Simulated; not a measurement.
A set of 12 reactions (redistribution), with CCSD(T)/CBS values in kJ/mol:

| reaction | ΔE |
| --- | --- |
| `[F][Sn][O][SiH3]` + `[OH][In]([Cl])[Br]` → `[F][Sn][Br]` + `[OH][In]([Cl])[O][SiH3]` | 38.4 |
| `F[Si]1(F)CS1` + `C[SiH2]C(F)S` → `C[Si]1(F)CS1` + `F[SiH2]C(F)S` | -8.0 |
| `C[O][SnH]([CH3])[SeH]` + `N=C([SiH3])S` → `C[O][SnH]([CH3])[SH]` + `N=C([SiH3])[SeH]` | 20.7 |
| `CB(O)[SeH]` + `[Cl][GaH][GeH3]` → `C[B]([GeH3])[SeH]` + `[OH][GaH][Cl]` | 89.5 |
| `CN(C)[Si](O)(O)Br` + `[Li][Br]` → `O[Si](O)(Br)Br` + `[Li][N](C)C` | 205.0 |
| `[CH3][AlH][SiH2]CF` + `O=C=[N][AlH][Cl]` → `FC[SiH2][AlH][Cl]` + `[CH3][AlH][N]=C=O` | -11.2 |
| `OB(S)S` + `N[SiH](O)[SiH2][SiH3]` → `OB(S)[SiH2][SiH3]` + `N[SiH](O)S` | 0.7 |
| `[Cl][Sn]([Cl])([Cl])[Br]` + `C#CC[CH2][GeH3]` → `C#[C][Sn]([Cl])([Cl])[Cl]` + `[GeH3][CH2]CBr` | 108.2 |
| `[NH2][Sc]([NH2])[Cl]` + `C#[C][GeH2][CH3]` → `[CH3][Sc]([NH2])[NH2]` + `C#[C][GeH2][Cl]` | 171.9 |
| `[SiH3][SiH2][GaH2]` + `F[SiH2]N[SiH3]` → `F[SiH2]N[SiH2][SiH3]` + `[SiH3][GaH2]` | 15.5 |
| `[F][Ti]([SH])([SH])[SH]` + `CBS` → `[SH][Ti]([SH])([SH])[SH]` + `CBF` | 14.2 |
| `[CH3][GeH2][CH2]Cl` + `C[SiH](S)CS` → `[CH3][GeH2][CH2]S` + `C[SiH](S)CCl` | -0.1 |

Computed with an electronic-structure code on PBE0-D4/def2-TZVP structures; ΔE is electronic, products minus reactants. CBS: MP2 limit from def2 TZ/QZ plus the TZ coupled-cluster correction, frozen cores. This one scheme is used for every species. DFT in def2-TZVPP. B3LYP here is the variant with VWN-RPA as its local correlation; programs differ in this. Elements past krypton have def2 core potentials. For Br, Ga, Ge, In, Li, Sc, Se, Sn, Ti outer-core shells are correlated without core-valence functions, which leaves a few kJ/mol of doubt a bond. Scalar relativity is left out up to krypton. One conformer a species, not always the lowest. Close contacts that the SMILES don't draw, and that count in the energies: F···Al 2.06 Å in `[CH3][AlH][SiH2]CF`; Al···F 2.02 Å in `FC[SiH2][AlH][Cl]`.

Q: Give the mean, mean absolute and largest difference (level minus CCSD(T)/CBS, kJ/mol) for: PBE-D4, r2SCAN-D4, PBE0-D4, B3LYP-D4, ωB97X-V, ωB97M-V, PBE, r2SCAN, PBE0, HF/def2-TZVPP, MP2/def2-TZVPP, CCSD(T)/def2-TZVPP, SCS-MP2/def2-QZVPP, MP2/CBS(def2). (Estimate.)

A: The calculation gave: 
```
             level  mean  mean absolute  largest
            PBE-D4   0.8            5.8    -21.1
         r2SCAN-D4   3.1            3.6     14.7
           PBE0-D4   2.9            4.0     12.0
          B3LYP-D4   2.2            3.7     11.9
           ωB97X-V   2.9            3.8     19.6
           ωB97M-V   2.3            3.4     12.8
               PBE   0.8            6.7    -25.0
            r2SCAN   3.1            3.8     15.8
              PBE0   2.9            4.8     15.7
     HF/def2-TZVPP   6.8            7.7     30.9
    MP2/def2-TZVPP  -1.8            4.2    -14.7
CCSD(T)/def2-TZVPP  -0.2            2.6    -11.5
SCS-MP2/def2-QZVPP  -1.5            2.1     -8.2
     MP2/CBS(def2)  -1.6            3.1    -17.0
```

The largest T1 diagnostic in the set is 0.029, for `[SH][Ti]([SH])([SH])[SH]` (customary mark 0.02).

CCSD(T)/CBS is a level of theory with its own doubt, and the functionals carry their triple-zeta basis error, so these figures describe this set and don't rank the functionals.

Wall-clock times of runs on species here (2 to 15 atoms): PBE-D4/def2-TZVPP single point (48 runs), 0.45 to 12 s each on 2 to 4 threads, plus one NVIDIA H100 GPU for 6 of the runs; r2SCAN-D4/def2-TZVPP single point (48 runs), 0.85 to 12 s each on 2 to 4 threads, plus one NVIDIA H100 GPU for 6 of the runs; B97M-V/def2-TZVPP single point (29 runs), 1.1 to 17 s each on 2 to 4 threads, plus one NVIDIA H100 GPU for one of the runs; CCSD(T)/def2-QZVPP single point (5 runs), 3.9 to 25 s each on 2 threads, plus one NVIDIA H100 GPU for 4 of the runs; PBE0-D4/def2-TZVP relaxation (48 runs), 2 s to 3.7 min each on 2 to 4 threads, plus one NVIDIA H100 GPU for 9 of the runs; PBE0-D4/def2-TZVP vibrational analysis (28 runs), 4 s to 4.5 min each on 2 to 4 threads, plus one NVIDIA H100 GPU for 2 of the runs. They ran on various AMD EPYC, Arm Neoverse and Intel Xeon processors (where recorded). Some hosts and some GPUs were shared, and the program was a development build.
